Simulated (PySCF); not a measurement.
Ligand exchange on a metal centre used in film growth or etching (Ti F-OH). Gas-phase values, no solvent. One relaxed conformer stands for each flexible species; it need not be the lowest. All members: neutral, multiplicity 1. Level: TPSSh-D3(BJ)/def2-TZVP // BP86-D3(BJ)/def2-SVP (PySCF), beside PBE-D3(BJ)/def2-TZVP // BP86-D3(BJ)/def2-SVP (PySCF) at the same geometries.  Orbital energies are measured against the vacuum level.

| species | LUMO, PBE (eV) | LUMO, TPSSh-D3(BJ) (eV) |
|---|---|---|
| [Ti(F)4] | -4.10 | -3.73 |
| [Ti(F)3(OH)] | -3.38 | withheld |
| [Ti(F)2(OH)2] | -2.93 | -2.52 |
| [Ti(F)(OH)3] | -2.58 | -2.16 |
| [Ti(OH)4] | -2.24 | -1.81 |

**Question.** Fit y = a + b·x, y being the LUMO at the first level, to the 4 complete rows by least squares, with x = the PBE value in eV. Give a, b and the rms residual, and predict the withheld value.

**Answer.** Means of the 4 rows: x̄ = -2.9625, ȳ = -2.555 eV. Σ(x − x̄)² = 1.9633 and Σ(x − x̄)(y − ȳ) = 2.027, so b = 1.032 and a = ȳ − b·x̄ = 0.502 eV. The rms residual is 0.001 eV. At x = -3.38 the line gives -2.99 eV. The run for [Ti(F)3(OH)] gave -2.99 eV, so the line is off by 0.00 eV, within twice the rms residual.

Codes: PySCF.
